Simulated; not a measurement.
The numbers below are computed, except where a source is named.
Ionisation of the mendelevium ion Md2+, [Rn] 5f13, to Md3+, [Rn] 5f12, under several functionals. Scalar-relativistic Kohn-Sham, spin-polarised, spherical densities, finite nucleus; open shells are filled with parallel spins first (spin-orbit coupling, left out, can overturn this in heavy ions); a radial shooting solver on a logarithmic mesh with Libxc functionals.

functional                                        E(Md2+) (hartree)  Exc (hartree)  IE (eV)  -e(HOMO) (eV)  <r> HOMO (bohr)  IE error (eV)
PW91                                                    -35610.2990      -563.1600   27.591         20.122            1.080         +3.291
LDA (Slater exchange, Perdew-Zunger correlation)        -35590.7014      -543.7771   27.817         20.336            1.080         +3.517
SOGGA                                                   -35598.7177      -551.6912   27.438         19.963            1.079         +3.138
exchange-only B88                                       -35603.5371      -556.3243   26.124         18.736            1.084         +1.824
SCAN                                                    -35612.9598      -561.9951   27.577         20.105            1.078         +3.277
PBEsol                                                  -35599.5168      -552.4942   27.544         20.068            1.079         +3.244

NIST Atomic Spectra Database: 24.3 eV (semi-empirical). Closest: exchange-only B88. The Delta-SCF values span 1.69 eV, the total energies 22.26 hartree. The highest occupied level is 5f. Open shells are spherical and high-spin; term and fine-structure splittings are not resolved. Spin-orbit splitting is averaged out at the scalar-relativistic level.

Run times: 12 timed runs behind this needed 0.3 to 0.34 s of wall time each (median 0.34 s), on one thread of Arm Neoverse V2. The hosts were shared with other jobs.
